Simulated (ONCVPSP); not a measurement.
Building the ONCV potential for Np (Z = 93) (PBE, scalar-relativistic).

Np (Z = 93), optimised norm-conserving Vanderbilt (ONCV), made with ONCVPSP 4.0.1 (PBE, scalar-relativistic). Core [Xe] 4f14, reference 5d10 5f4 6s2 6p6 6d1 7s1.5 (charge +0.5). Waves: 6s+7s: rc 2.40 bohr, ncon 4, nbas 7, qcut 6.4 1/bohr, 2 projectors; 6p: rc 2.85 bohr, ncon 4, nbas 7, qcut 4.2 1/bohr, 1 projector; 5d+6d: rc 1.55 bohr, ncon 5, nbas 10, qcut 9.8 1/bohr, 2 projectors; 5f: rc 1.55 bohr, ncon 3, nbas 8, qcut 13.3 1/bohr, 2 projectors, debl 3.8 Ha. Local part: polynomial inside 1.10 bohr (lpopt 5, dvloc0 2 Ha). Core correction: Teter function fitted to the true core (icmod 2), fcfact 0.6.

Poles of the logarithmic derivatives, all-electron (AE) and pseudo (PS). Narrow ghost or core levels that the grid stepped over were put in at their known energies. s: poles at -1.8, 2.9 (AE) and -1.8, 2.8 (PS) Ha. p: poles at -0.8, 2.3 (AE) and -3.7, -0.8, 1.8 (PS) Ha. d: poles at -3.7 (AE) and -3.7 (PS) Ha. f: poles at 0.9 (AE) and 0.9 (PS) Ha. Test radii: s 2.43, p 2.89, d 1.57, f 1.57 bohr.

* Cutoffs needed: 53 Ha and 61 Ha (the cutoffs (Ha) at which the residual kinetic energy of the hardest occupied pseudo-wave falls to 1 and 0.1 mHa per electron)
* Ghost test: ghosts flagged at negative energy: s at -273.5 eV, p at -101.7 eV; no localised positive-energy state flagged; a true bound ghost makes a file unfit for plane-wave use
* Largest excitation error: -66 meV (all-electron minus pseudo) for 5d10 5f4 6s1 6p6 6d1 7s2, out of 4 test configurations
* rms error of d²Exc/dni dnj: 2.88 mHa without and 1.20 mHa with the model core

Cost: the ONCVPSP run behind this took 19 s of wall time on one thread (processor not recorded).
